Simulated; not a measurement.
The polonium ion Po39+, configuration [Kr] 4d9.

All-electron calculation, Dirac Kohn-Sham, PBE, spin-unpolarised, spherical densities, point nucleus; open shells are shared between the two j in proportion to 2j + 1. Program: a radial shooting solver on a logarithmic mesh with Libxc functionals.

Energy parts (hartree):
part                       energy
total                 -21346.4780
kinetic                25249.7200
electron-nucleus      -51401.9706
Hartree                 5144.9528
exchange-correlation    -339.1802

Orbitals (lengths in bohr, moments of r in powers of bohr; <r^-3> diverges for s and p1/2; r(max) is where P^2 peaks; r(90%) holds 90 % of the orbital's charge):
orbital  occ.  eigenvalue (hartree)  <1/r>    r(max)  r(90%)  <r^-3>
1s1/2       2             -3482.806  105.4  0.009468  0.0285       -
2s1/2       2             -678.1362  26.16   0.05546   0.102       -
2p1/2       2             -654.0413  26.08   0.04041  0.0887       -
2p3/2       4             -563.7898  20.52   0.04836   0.101   25460
3s1/2       2             -210.2879  9.646    0.1557   0.246       -
3p1/2       2             -199.5585  9.543    0.1449   0.238       -
3p3/2       4             -178.9770  8.096    0.1607   0.260    6184
3d3/2       4             -161.6819  7.977    0.1246   0.234    1084
3d5/2       6             -157.3364  7.661    0.1289   0.240   876.3
4s1/2       2             -89.35967  4.433    0.3374   0.492       -
4p1/2       2             -84.65147  4.346    0.3329   0.493       -
4p3/2       4             -78.46766  3.857    0.3597   0.528    1906
4d3/2     3.6             -70.97655  3.725    0.3441   0.524   325.5
4d5/2     5.4             -69.70561  3.619    0.3515   0.534   260.0
5s1/2       0             -48.71798  2.429    0.6249   0.852       -
5p1/2       0             -46.53223  2.377    0.6305   0.865       -
5p3/2       0             -44.08108  2.179    0.6692   0.911   770.6

The highest occupied level is 4d5/2 at -1896.8 eV. The density falls to 0.001 e/bohr^3 at r = 1.02 bohr. For comparison, the ionisation energy in NIST's Atomic Spectra Database is 1923 eV (theoretical). In exact Kohn-Sham theory the highest level is minus the ionisation energy; the functional's error, spin-orbit coupling or QED terms that a run lacks, the filling of open shells and the uncertainty of a tabulated value can all part the two.

Beside tabulated values, note that spin-unpolarised runs miss the spin-polarisation part of the exchange energy of open shells.

Run time: the calculation behind this took 0.17 s on one thread (processor not recorded).
